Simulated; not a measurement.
## Molecular dynamics of H22C6O5

The input (input.yaml):

```yaml
accuracy: low
crystal:
  lattice:
    - [7.146569, 0.0, 0.0]
    - [0.0, 7.146569, 0.0]
    - [0.0, 0.0, 7.146569]
  atoms:
    - { symbol: C, position: [0.98521658, 0.86090537, 0.27285249] }
    - { symbol: C, position: [0.89974661, 0.80997058, 0.08521357] }
    - { symbol: O, position: [0.69900504, 0.83503457, 0.09093102] }
    - { symbol: H, position: [0.6529952, 0.81373215, -0.03798665] }
    - { symbol: H, position: [0.959756, 0.89668812, -0.0277949] }
    - { symbol: H, position: [0.92850941, 0.66166949, 0.05286395] }
    - { symbol: H, position: [1.13817374, 0.84284949, 0.26852927] }
    - { symbol: H, position: [0.95752794, 1.00751996, 0.30860999] }
    - { symbol: H, position: [0.9296794, 0.77253164, 0.38652205] }
    - { symbol: C, position: [0.88809191, 0.23541793, 0.64381107] }
    - { symbol: O, position: [1.03003366, 0.11538262, 0.72195232] }
    - { symbol: H, position: [0.80402437, 0.15405748, 0.54208538] }
    - { symbol: H, position: [1.09980549, 0.19422436, 0.81030036] }
    - { symbol: H, position: [0.79218111, 0.29160517, 0.75360324] }
    - { symbol: H, position: [0.95067054, 0.3538963, 0.56638407] }
    - { symbol: C, position: [0.24796878, 0.44953278, 0.12817281] }
    - { symbol: O, position: [0.17381922, 0.40684039, -0.05528388] }
    - { symbol: H, position: [0.32692981, 0.32574998, 0.17393699] }
    - { symbol: H, position: [0.10372994, 0.51547186, -0.09743905] }
    - { symbol: H, position: [0.34295543, 0.57299863, 0.12253265] }
    - { symbol: H, position: [0.13454071, 0.47742122, 0.23124664] }
    - { symbol: C, position: [0.70965822, 0.31181625, 0.17893372] }
    - { symbol: O, position: [0.60023549, 0.16522942, 0.25697133] }
    - { symbol: H, position: [0.65810498, 0.35572709, 0.03903623] }
    - { symbol: H, position: [0.63061639, 0.04861721, 0.18821933] }
    - { symbol: H, position: [0.69982957, 0.43450822, 0.27262816] }
    - { symbol: H, position: [0.85881242, 0.27221439, 0.16543166] }
    - { symbol: C, position: [0.45758022, 0.68524408, 0.62926505] }
    - { symbol: O, position: [0.61052703, 0.78091276, 0.71864659] }
    - { symbol: H, position: [0.44042333, 0.55047884, 0.70078694] }
    - { symbol: H, position: [0.63680347, 0.8937438, 0.64676479] }
    - { symbol: H, position: [0.3264216, 0.76598989, 0.64046428] }
    - { symbol: H, position: [0.48871977, 0.65918008, 0.48037795] }
basis:
  ecutwfc: 420.0
kpoints:
  mp_grid: { grid: [1, 1, 1] }
hamiltonian:
  xc: pbe
scf:
  occupations: { method: fermi_dirac, width: 0.02 }
  lower_state_search: "off"
md:
  timestep: 0.5
  n_steps: 300
  ensemble: nvt_langevin
  temperature: 400.0
  initial_velocities: maxwell_boltzmann
  seed: 721652
  friction: 0.02
```

Command:

```bash
$ dft run input.yaml --threads 1 --pin off --max-ram 3072MiB --backend cpu --events-out ev --progress --plain --runs-dir out
```

It starts from a partly relaxed structure (largest force component 0.36 eV/Å).

Output, in part (step lines):

```
md step     0: t =     0.00 fs  T =   387.9 K  F+E_penalty+E_count = -4693.87494546 eV  E_kin = 1.654528 eV  (9 SCF iters)
md step     1: t =     0.50 fs  T =   380.6 K  F+E_penalty+E_count = -4693.82470421 eV  E_kin = 1.623604 eV  (8 SCF iters)
md step     2: t =     1.00 fs  T =   357.4 K  F+E_penalty+E_count = -4693.68408866 eV  E_kin = 1.524606 eV  (8 SCF iters)
md step     3: t =     1.50 fs  T =   309.2 K  F+E_penalty+E_count = -4693.49379394 eV  E_kin = 1.318750 eV  (8 SCF iters)
md step     4: t =     2.00 fs  T =   268.4 K  F+E_penalty+E_count = -4693.31094827 eV  E_kin = 1.145090 eV  (8 SCF iters)
md step     5: t =     2.50 fs  T =   239.5 K  F+E_penalty+E_count = -4693.19118162 eV  E_kin = 1.021422 eV  (6 SCF iters)
md step     6: t =     3.00 fs  T =   239.5 K  F+E_penalty+E_count = -4693.16133744 eV  E_kin = 1.021715 eV  (6 SCF iters)
md step     7: t =     3.50 fs  T =   259.7 K  F+E_penalty+E_count = -4693.20306938 eV  E_kin = 1.107792 eV  (6 SCF iters)
[... lines left out ...]
md step   300: t =   150.00 fs  T =   422.9 K  F+E_penalty+E_count = -4692.25982281 eV  E_kin = 1.804053 eV  (8 SCF iters)
```

The steps, from the saved trajectory:

| time (fs) | T (K) | potential energy less start (eV) |
| --- | --- | --- |
| 0.0 | 388 | 0.000 |
| 5.0 | 300 | 0.493 |
| 10.0 | 360 | 0.680 |
| 15.0 | 356 | 0.980 |
| 20.0 | 318 | 0.999 |
| 25.0 | 336 | 1.116 |
| 30.0 | 295 | 1.286 |
| 35.0 | 333 | 1.194 |
| 40.0 | 304 | 1.428 |
| 45.0 | 344 | 1.349 |
| 50.0 | 292 | 1.438 |
| 55.0 | 340 | 1.379 |
| 60.0 | 378 | 1.207 |
| 65.0 | 307 | 1.461 |
| 70.0 | 407 | 1.236 |
| 75.0 | 404 | 1.595 |
| 80.0 | 385 | 1.652 |
| 85.0 | 449 | 1.491 |
| 90.0 | 331 | 1.898 |
| 95.0 | 458 | 1.348 |
| 100.0 | 456 | 1.588 |
| 105.0 | 471 | 1.408 |
| 110.0 | 438 | 1.636 |
| 115.0 | 387 | 1.817 |
| 120.0 | 370 | 1.666 |
| 125.0 | 351 | 1.641 |
| 130.0 | 408 | 1.419 |
| 135.0 | 391 | 1.467 |
| 140.0 | 447 | 1.394 |
| 145.0 | 441 | 1.568 |
| 150.0 | 423 | 1.615 |

All steps were run. A run of 0.15 ps of so small a system gives no equilibrium averages. Limits of this set-up: coarse k mesh, low accuracy level.

Mean squared displacements from the first frame to the last, about the centre of mass: C 0.44 Å², O 0.25 Å², H 1.31 Å².

Last frame:

```xyz
33
Lattice="7.1466 0.0000 0.0000 0.0000 7.1466 0.0000 0.0000 0.0000 7.1466" Properties=species:S:1:pos:R:3
C 6.912 5.825 1.940
C 6.620 5.658 0.423
O 5.171 5.410 0.458
H 4.760 5.272 -0.430
H 6.934 6.638 -0.086
H 7.113 4.768 0.019
H 7.984 5.698 2.080
H 6.718 6.850 2.256
H 6.395 5.009 2.530
C 7.029 1.861 4.465
O 7.524 0.646 5.094
H 5.973 2.021 4.520
H 7.964 0.881 5.886
H 7.377 2.848 4.860
H 7.242 1.748 3.400
C 2.388 3.490 0.999
O 1.349 2.701 0.407
H 2.701 2.900 1.849
H 0.711 2.563 1.123
H 3.313 3.477 0.396
H 2.165 4.613 1.171
C 5.346 1.772 1.177
O 4.464 0.746 1.697
H 4.771 2.461 0.603
H 4.431 -0.163 1.292
H 5.790 2.278 2.044
H 6.159 1.483 0.499
C 2.406 5.129 5.055
O 3.861 5.370 5.207
H 2.318 4.127 4.616
H 4.213 5.650 4.283
H 1.953 5.213 6.006
H 1.916 5.939 4.524
```

The run took 11 min on 1 thread of Intel(R) Xeon(R) Processor @ 2.70GHz (shared host), peak memory 0.43 GiB.
